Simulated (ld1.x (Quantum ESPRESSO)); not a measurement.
Values are calculated unless marked as measured or tabulated.
# Pseudopotentials across the periodic table

Generated with ld1.x 7.5 (TM, RRKJ, ultrasoft, PAW), atompaw 4.2 or ONCVPSP 4.0.1. The cutoff is in Ry: for ld1.x and atompaw files where the sum of valence levels is converged to 10 mRy in a Bessel basis, for ONCV files where the hardest occupied wave has 1 mHa per electron of residual kinetic energy. The error is the largest all-electron minus pseudo excitation energy over each file’s own four to seven test configurations (ionisations up to +4, promotions, holes and added fractions of an electron), all of which were solved. The labels leave out finer settings (local radius, basis sizes, second energies), which also bear on the numbers. Spin-polarised tests are not counted. The rows are a selection from randomly drawn settings: files with unsolved tests, undetermined cutoffs or missed reference levels are left out.

A true bound ghost makes a file unfit for plane-wave use even where its test errors are small: the radial tests pick states by their node count and pass the ghost by.

| element | potential | cutoff (Ry) | largest error (meV) | bound ghosts |
| --- | --- | --- | --- | --- |
| Mn | ultrasoft, LDA (PZ), non-relativistic, rc 2.40/1.40/1.05 (spd), local smoothed, core correction no, reference 3p6 3d5 4s1.5 4p0.5 | 90 | -121 | none |
| Cu | TM, PBE, scalar-relativistic, rc 1.50/2.85/1.15/3.10 (spdf), local f, core correction no, reference 3d9.5 4s0 4p0 | 180 | -382 | none |
| As | ultrasoft, PBEsol, scalar-relativistic, rc 1.45/1.70/1.60 (spd), local smoothed, core correction yes, reference 4s2 4p3 | 15 | -119 | s, d |

(1) Fill in the row for Es: TM semilocal, LDA (PZ), scalar-relativistic, rc 2.70/4.20/3.15/1.45 (spdf), local f, core correction yes, reference 5f10 6d1 7s2 7p0.

(2) Fill in the row for Se: TM semilocal, PBE, scalar-relativistic, rc 1.25/1.40/1.05 (spd), local p, core correction no, reference 3d10 4s2 4p4.

(3) Fill in the row for Al: TM, LDA (PZ), non-relativistic, rc 1.65/2.10 (sp), local s, core correction no, reference 3s2 3p1.

## Answers

(1) cutoff 140 Ry, largest error -1639 meV, bound ghosts: none.

(2) cutoff 260 Ry, largest error +53 meV, bound ghosts: none.

(3) cutoff 10 Ry, largest error +88 meV, bound ghosts: none.

Cost: 6 timed runs behind this took 0.82 to 2.9 s of wall time each (median 1.7 s), on one thread (processor not recorded).
